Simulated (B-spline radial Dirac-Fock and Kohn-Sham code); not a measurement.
Model: Dirac-Fock ΔSCF + Breit + QED. Program: a B-spline atomic structure program. Free neutral atoms.

Q: Order these X-ray lines by photon energy, lowest first.
A. Tl Lα1
B. Md Lη
C. Se Kα2
D. Ru Kα1
E. Th Lη
F. Zr Kα1

A: A (10266.8 eV), C (11180.4 eV), E (14501.2 eV), F (15773.4 eV), D (19277.8 eV), B (19991.6 eV).

Values without a named source are computed, but for edge energies of neutral atoms, which are taken from tables.
